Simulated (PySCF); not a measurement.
C₂H₆O₂, charge +1, doublet, geometry from GFN2-xTB (a state made from the parent by changing its charge; the spin is typed, not shown lowest), with bond 9-3 at 2.0 times its length. Base run: PBE0/STO-3G run with PySCF.

Geometry (Å):
```xyz
10

O      1.2543    -0.2881     0.4790
C      0.6490     0.6569    -0.3197
C     -0.8373     0.3330    -0.4188
O     -1.2350    -0.7611     0.2641
H      2.2056    -0.1459     0.5882
H      0.7909     1.6830     0.0755
H      1.1007     0.6922    -1.3316
H     -1.4655     1.1979    -0.0991
H     -1.4852     0.1167    -2.5432
H     -0.4948    -1.1982     0.7348
```
Charge +1, spin multiplicity 2.
Orbitals are unrestricted.
All else is at PySCF's defaults.
Base energy -226.55304 Eh.

Each row names what was changed in the base input (with any setting that the change needs).

```tsv
change	ΔE vs base (µEh)	SCF cycles	<S^2>	outcome
base	0.0	16	0.794	converged
init_guess = mod_huckel	0.0	17	0.794	converged
diis_space = 4	0.0	21	0.794	converged
diis_space = 2	-	50	-	not converged
init_guess = huckel	0.0	20	0.794	converged
init_guess = sap	0.0	19	0.794	converged
conv_tol = 1e-7	0.0	13	0.794	converged
conv_tol = 1e-12	0.0	19	0.794	converged
conv_tol_grad = 1e-3	0.0	16	0.794	converged
solver = newton; init_guess = 1e	0.0	-	0.794	converged
conv_tol = 1e-6	0.0	12	0.794	converged
diis_space = 20	0.0	15	0.794	converged
conv_tol_grad = 1e-7	0.0	19	0.794	converged
```

Open shells are given as the SCF converged; they aren't shown to be the lowest states, and a large step between rows can be another state.
